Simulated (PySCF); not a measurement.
A species of formula C6H11NO2 has this rotational fingerprint, computed with PySCF 2.14.0, PBE0-D3(BJ)/def2-SVP geometry optimisation, gas phase:

| Quantity | Value |
| --- | --- |
| Rotational constants | A = 4381, B = 918.0, C = 829.1 MHz |
| Dipole components | \|μa\| = 0.79 D, \|μb\| = 1.47 D, \|μc\| = 0.30 D |
| Inertial defect | -56.29 u·Å² |
| κ | -0.95 |

Question: Which candidate fits, each taken in the one conformer that was computed?
A. `[CH2:1]=[CH:2][CH2:3][NH:4][C:5](=[O:6])[CH2:7][O:8][CH3:9]` with C1–C2–C3–N4 125°, C2–C3–N4–C5 117°, C3–N4–C5–O6 2°, N4–C5–C7–O8 2°, C5–C7–O8–C9 180°
B. `[CH3:1][O:2][C@@H:3]1[CH:4]=[N:5][C@@H:6]([O:7][CH3:8])[CH2:9]1` with C1–O2–C3–C4 -173°, N5–C6–O7–C8 -66°, O2–C3–C4–N5 -138°, C4–N5–C6–O7 -100°, N5–C6–C9–C3 -25°, O2–C3–C9–C6 142°
C. `[O:1]=[N+:2]([O-:3])[CH:4]1[CH2:5][CH2:6][CH2:7][CH2:8][CH2:9]1` with O1–N2–C4–C5 -61°, N2–C4–C5–C6 178°, C4–C5–C6–C7 -55°, C5–C6–C7–C8 55°, C6–C7–C8–C9 -55°

Answer: B. It is CO[C@@H]1C=N[C@@H](OC)C1, a near-prolate asymmetric top, point group C1. The candidates at the same level (rigid rotor, commonest isotopes):

```tsv
SMILES	A (MHz)	B (MHz)	C (MHz)	μa (D)	μb (D)	μc (D)	Δ (u·Å²)	point group	rotor
CO[C@@H]1C=N[C@@H](OC)C1	4381	918.0	829.1	0.79	1.47	0.30	-56.29	C1	near-prolate asymmetric top
C=CCNC(=O)COC	2726	781.6	635.8	1.40	3.15	0.37	-37.12	C1	asymmetric top
O=[N+]([O-])C1CCCCC1	3317	1085	976.9	3.98	0.00	0.66	-101.05	Cs	near-prolate asymmetric top
```

`C=CCNC(=O)COC` has A 38 % too low; `O=[N+]([O-])C1CCCCC1` has A 24 % too low. No structure here is proved a minimum.

Timing: 3 timed runs behind this (PBE0-D3(BJ)/def2-SVP geometry optimisation; inputs of 20 atoms) needed 1.9 to 5.2 min of wall time each, on one thread of AMD EPYC 7R43 or Arm Neoverse V1 (where recorded). Some hosts were shared with other jobs.
